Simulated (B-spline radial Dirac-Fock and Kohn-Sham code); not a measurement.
## Magnetic form factor of the 4d shell of Md⁶²⁺

System: the Md⁶²⁺ ion, [Kr] 4d3.

Model: Dirac-Fock densities. Program: a radial finite-basis atomic code. ⟨j_K⟩ is the integral of the 4d radial density with the spherical Bessel function j_K(4πsr), s = sin θ/λ.

```tsv
s (Å⁻¹)	⟨j0⟩	⟨j2⟩	⟨j4⟩
0	1.0000	0.0000	0.0000
0.08	0.9961	0.0016	0.0000
0.1	0.9939	0.0024	0.0000
0.13	0.9898	0.0041	0.0000
0.16	0.9845	0.0062	0.0000
0.19	0.9782	0.0087	0.0000
0.24	0.9654	0.0137	0.0001
0.3	0.9465	0.0212	0.0002
0.37	0.9196	0.0317	0.0004
0.46	0.8781	0.0476	0.0009
0.57	0.8183	0.0700	0.0020
0.71	0.7309	0.1014	0.0045
0.88	0.6141	0.1406	0.0097
1.09	0.4660	0.1844	0.0201
1.35	0.2968	0.2224	0.0390
```

Radial moments of the shell: ⟨r²⟩ = 0.08266, ⟨r⁴⟩ = 0.009948, ⟨r⁶⟩ = 0.001557 in powers of bohr.

Values without a named source are computed, but for edge energies of neutral atoms, which are taken from tables.
